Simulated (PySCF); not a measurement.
Q: Write Cartesian coordinates for [WF(CO)5]-, `[O+]#[C-]->[W-]([F])(<-[C-]#[O+])(<-[C-]#[O+])(<-[C-]#[O+])<-[C-]#[O+]` as optimised with PBE0-D3(BJ)/def2-SVP. (Charge -1 and singlet state.)

A: 
```xyz
12
C5FO5W angstrom
W      0.0059   -0.0081    0.3892
F     -0.0147   -0.0252    2.4483
C      0.0227    0.0033   -1.5988
O      0.0316    0.0070   -2.7668
C      2.0626    0.0046    0.2806
O      3.2018    0.0116    0.0975
C     -2.0479   -0.0201    0.2494
O     -3.1852   -0.0257    0.0550
C     -0.0034    2.0501    0.3126
O     -0.0061    3.1944    0.1693
C      0.0200   -2.0664    0.2882
O      0.0280   -3.2083    0.1265
```

Orientation and origin are arbitrary. Atoms count from 1 in this order. W1 (tungsten bonded to 5 C and F) is octahedral (the three widest angles are 179.8°, 175.1° and 173.1°, the others run from 86.5° to 93.6°). The 5 C–W bonds span 1.988 Å (W1–C3) to 2.061 Å (W1–C11), a spread of 0.073 Å.

Bonds between heavy atoms (Å): W1–F2 2.059, W1–C3 1.988, W1–C5 2.060, W1–C7 2.059, W1–C9 2.060, W1–C11 2.061, C3–O4 1.168, C5–O6 1.154, C7–O8 1.154, C9–O10 1.153, C11–O12 1.153.

The calculation used PBE0-D3(BJ)/def2-SVP geometry optimisation, gas phase, def2 core potentials past Kr in PySCF.

Whether it is a minimum is left open (no frequencies).

Run time: the PBE0-D3(BJ)/def2-SVP geometry optimisation behind this (12 atoms in its input) took 3.2 min on one thread of Arm Neoverse V2, with a peak memory of 0.82 GiB. The host was shared with other jobs.
